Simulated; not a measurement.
# A relaxation, step by step

CH9NOSi, closed shell, PBE0-D4/def2-TZVP. Settings:

```yaml
hamiltonian: {xc: pbe0, dispersion: d4}
relax: {f_tol: 0.005, max_steps: 200}
```

Start, a step off a saddle point along its unstable mode:

| atom | x (Å) | y (Å) | z (Å) |
| --- | --- | --- | --- |
| Si1 | -0.3124 | -0.5562 | 0.4669 |
| O2 | -1.0587 | 0.8013 | -1.1252 |
| H3 | 0.2794 | -1.6494 | 1.2747 |
| H4 | -1.7713 | -0.6841 | 0.7587 |
| C5 | 0.6051 | 0.9432 | 1.1799 |
| H6 | -0.4981 | 0.1530 | -1.5204 |
| N7 | 0.1598 | -1.1414 | -1.1942 |
| H8 | -0.7176 | 1.7008 | -1.0672 |
| H9 | 0.0401 | 1.8791 | 1.2074 |
| H10 | 1.5260 | 1.1295 | 0.6137 |
| H11 | 0.9144 | 0.7061 | 2.2030 |
| H12 | 1.1520 | -1.2933 | -1.3208 |
| H13 | -0.3186 | -1.9883 | -1.4766 |

```csv
step,energy less the last (meV),largest force component (eV/Å)
1,1003.6,3.542
5,143.4,1.363
9,36.3,0.155
13,17.6,0.103
17,16.4,0.041
21 (rejected trial),17.6,0.324
25,15.8,0.017
29,15.5,0.004
33,15.1,0.015
37,14.7,0.150
41,12.9,0.025
45,11.2,0.218
49,2.0,0.080
53,0.5,0.013
57,0.1,0.023
60,0.0,0.004
```

Step 37, positions (Å) and forces (eV/Å):

```csv
atom,x,y,z,Fx,Fy,Fz
Si1,-0.034,-0.937,0.800,0.009,-0.004,0.004
O2,-1.105,1.576,-1.521,0.035,0.035,-0.150
H3,0.708,-2.034,1.493,-0.002,-0.002,0.000
H4,-1.475,-1.089,1.126,0.000,0.001,-0.001
C5,0.645,0.709,1.329,-0.004,0.000,-0.001
H6,-0.734,0.677,-1.472,0.000,0.007,0.008
N7,0.064,-1.055,-0.943,-0.006,-0.001,-0.005
H8,-0.947,1.872,-2.422,-0.033,-0.040,0.141
H9,0.103,1.514,0.827,0.004,0.003,0.001
H10,1.705,0.796,1.077,-0.003,-0.001,0.000
H11,0.550,0.835,2.411,-0.001,0.000,-0.001
H12,0.994,-1.066,-1.340,0.000,0.002,0.002
H13,-0.475,-1.799,-1.365,0.002,0.000,0.002
```

Last step (60):

```xyz
13
angstrom
Si -0.0851 -0.9022 0.7675
O -0.7424 1.6406 -1.7216
H 0.5008 -2.0413 1.5369
H -1.5573 -0.9352 0.9776
C 0.6736 0.6974 1.3298
H -0.5200 0.7024 -1.5821
N 0.1423 -1.0513 -0.9581
H -1.6654 1.6489 -1.9811
H 0.2461 1.5316 0.7687
H 1.7557 0.6939 1.1730
H 0.4939 0.8543 2.3962
H 1.0961 -1.0239 -1.2936
H -0.3382 -1.8151 -1.4131
```

Hardware: 4 CPU threads of an Arm Neoverse V1, shared host. Wall time about 2.8 min.
